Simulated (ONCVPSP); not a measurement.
# Es: one change to an ONCV potential, before and after

* Element: einsteinium
* Generator: ONCVPSP 4.0.1
* Type: optimised norm-conserving Vanderbilt (ONCV)
* Functional: PBE
* Relativity: scalar-relativistic
* Frozen core: [Xe] 4f14 5d10
* Valence charge: 21
* Reference configuration: 5f10 6s2 6p6 6d1 7s2
* Partial waves: 6s+7s: rc 2.10 bohr, ncon 4, nbas 7, qcut 6.3 1/bohr, 3 projectors, debl 2.5 Ha; 6p: rc 1.50 bohr, ncon 4, nbas 7, qcut 5.8 1/bohr, 2 projectors, debl 2.9 Ha; 6d: rc 4.00 bohr, ncon 3, nbas 8, qcut 4.7 1/bohr, 3 projectors, debl 3.2 Ha; 5f: rc 1.60 bohr, ncon 4, nbas 9, qcut 10.8 1/bohr, 2 projectors, debl 1.2 Ha
* Local potential: polynomial inside 1.10 bohr (lpopt 5, dvloc0 0 Ha)
* Core correction: none

Change: d: qcut 3.4.

Cutoffs: the cutoffs (Ha) at which the residual kinetic energy of the hardest occupied pseudo-wave falls to 1 and 0.1 mHa per electron; they do not see the model core or the augmentation charge, which bear on the density cutoff. Errors are all-electron minus pseudo energies relative to the spin-unpolarised reference configuration.

Problem. How do hardness, ghosts and transferability respond?

Solution. The potential gets neither clearly harder nor softer (47 Ha and 56 Ha → 47 Ha and 56 Ha); both files keep a bound ghost (s); the lowest positive-energy flag moves from p at 20.4 eV to d at 12.0 eV; of the 4 tests that both files solve, the error grows in 4 and shrinks in 0 by more than 15 % and 0.3 meV (median size 68.3 → 126.5 meV).

```tsv
quantity	base	changed
cutoff, loose	47 Ha	47 Ha
cutoff, tight	56 Ha	56 Ha
loose cutoff by channel	s 13 Ha, p 26 Ha, d 5.5 Ha, f 47 Ha	s 13 Ha, p 26 Ha, d 4.1 Ha, f 47 Ha
bound ghosts	s	s
GHOST(+) flags under 300 eV	p at 20.4 eV, d at 190.5 eV	d at 12.0 eV, p at 20.4 eV, d at 176.6 eV
error for 5f11 6s2 6p6 6d0 7s2, meV [ΔE -5.68 eV]	-80	-163
error for 5f11 6s2 6p6 6d0 7s1, meV [ΔE 0.98 eV]	-74	-145
error for 5f11 6s2 6p6 6d0 7s0, meV [ΔE 13.46 eV]	-62	-108
error for 5f11 6s1 6p6 6d0 7s2, meV [ΔE 58.17 eV]	+3.3	+30
s: phases at 2.13 bohr within 0.05 rad from the reference energy up to (Ha; the scan ends near 5)	to the end of the scan	to the end of the scan
p: phases at 1.52 bohr within 0.05 rad from the reference energy up to (Ha; the scan ends near 5)	to the end of the scan	to the end of the scan
d: phases at 4.06 bohr within 0.05 rad from the reference energy up to (Ha; the scan ends near 5)	0.3	0.0
f: phases at 1.63 bohr within 0.05 rad from the reference energy up to (Ha; the scan ends near 5)	to the end of the scan	to the end of the scan
```

 A true bound ghost makes a file unfit for plane-wave use even where its test errors are small: the radial tests pick states by their node count and pass the ghost by.

Cost: of two timed runs behind this, the shorter needed 6.7 s of wall time and the longer 7 s, on one thread (processor not recorded).
